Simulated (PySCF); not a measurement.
Job file and geometry (Å, from GFN2-xTB) of an NMR shielding run on SMILES C(C/C([SiH2]CF)=C/Br)(F)F, C5H8BrF3Si, GIAO PBE0/pcSseg-1 NMR shielding, non-relativistic, gas phase in PySCF 2.14.0, density-fitted response routines; density fitting, a coarse starting grid and PySCF grid level 2 are the driver's defaults:

```
$ OMP_NUM_THREADS=1 python probes_run.py task.json out

{"job": {"kind": "nmr", "xc": "PBE0", "basis": "pcSseg-1"}, "charge": 0, "multiplicity": 1}
F      0.908448    -2.204040    -0.858727
C      1.949251    -1.343015    -0.557440
Si     1.381212    -0.156769     0.841536
C     -0.046237     0.886957     0.152476
C      0.144819     1.865599    -0.722461
Br     1.854739     2.342121    -1.359443
C     -1.455717     0.561994     0.563276
C     -2.018183    -0.540859    -0.328918
F     -3.243778    -0.919676     0.109118
F     -2.196139    -0.076391    -1.589760
H      2.207858    -0.834583    -1.488678
H      2.790648    -1.971030    -0.258832
H      0.833544    -0.958272     1.937668
H      2.503775     0.681060     1.253351
H     -0.640521     2.470818    -1.151667
H     -1.487800     0.207635     1.593873
H     -2.109868     1.432280     0.465630
H     -1.384808    -1.437510    -0.385942
```

Task: What does the program print?

Result: 
```
coarse grid: 75320 points
cycle   1  E = -3357.1118332263  dE = -5.357e-02  |g| = 1.045e+00  |ddm| = 3.925e+00
cycle   2  E = -3357.0266659242  dE =  8.517e-02  |g| = 1.175e+00  |ddm| = 1.162e+00
cycle   3  E = -3357.2208312832  dE = -1.942e-01  |g| = 1.943e-01  |ddm| = 7.836e-01
cycle   4  E = -3357.2262073588  dE = -5.376e-03  |g| = 4.837e-02  |ddm| = 1.341e-01
cycle   5  E = -3357.2265211468  dE = -3.138e-04  |g| = 2.063e-02  |ddm| = 4.721e-02
cycle   6  E = -3357.2266175397  dE = -9.639e-05  |g| = 4.631e-03  |ddm| = 1.833e-02
cycle   7  E = -3357.2266220589  dE = -4.519e-06  |g| = 1.245e-03  |ddm| = 4.903e-03
final grid: 158832 points
cycle   8  E = -3357.2266292943  dE =  2.676e-07  |g| = 1.786e-03  |ddm| = 3.981e-03
cycle   9  E = -3357.2266282074  dE =  1.087e-06  |g| = 2.828e-03  |ddm| = 3.786e-03
cycle  10  E = -3357.2266299779  dE = -1.770e-06  |g| = 3.378e-04  |ddm| = 2.380e-03
cycle  11  E = -3357.2266300047  dE = -2.680e-08  |g| = 3.935e-05  |ddm| = 2.680e-04
cycle  12  E = -3357.2266300049  dE = -2.519e-10  |g| = 1.034e-05  |ddm| = 4.227e-05
converged SCF energy = -3357.2266300049

GIAO shielding tensors (ppm)
atom      isotropic    diamagn.    paramagn.     s11        s22        s33       span
  0 F      475.103     475.138      -0.035    421.979    491.936    511.394     89.415
  1 C      109.002     245.788    -136.786     64.238     82.201    180.569    116.331
  2 Si     394.841     880.311    -485.470    360.956    397.605    425.963     65.008
  3 C       42.758     262.307    -219.549    -65.719     35.821    158.172    223.892
  4 C       38.904     249.099    -210.195    -69.987     73.932    112.767    182.753
  5 Br    2028.540    3124.256   -1095.716   1483.137   1903.236   2699.246   1216.109
  6 C      139.342     248.388    -109.046    122.078    139.201    156.746     34.669
  7 C       66.903     245.293    -178.390     48.360     67.393     84.955     36.595
  8 F      308.541     468.849    -160.308    206.358    336.089    383.175    176.817
  9 F      313.676     473.927    -160.251    224.157    335.353    381.518    157.361
 10 H       26.190      29.083      -2.893     21.357     26.806     30.408      9.051
 11 H       26.708      27.232      -0.524     22.385     26.604     31.134      8.749
 12 H       27.350      29.406      -2.056     23.989     25.873     32.188      8.199
 13 H       26.805      28.752      -1.947     22.441     26.868     31.104      8.663
 14 H       24.534      30.691      -6.157     19.473     25.356     28.773      9.300
 15 H       28.907      30.483      -1.576     24.880     29.116     32.725      7.845
 16 H       28.893      30.007      -1.114     25.374     28.652     32.654      7.280
 17 H       25.637      29.812      -4.176     22.005     25.475     29.430      7.424
```

Relativistic effects, spin–orbit coupling among them, are left out; they matter for Br and for the light atoms bonded to it.

Size and cost of the density-fitted run: 241 basis functions, 120 s wall time on 1 thread of an Arm Neoverse N1, shared host; peak memory 1.1 GiB.
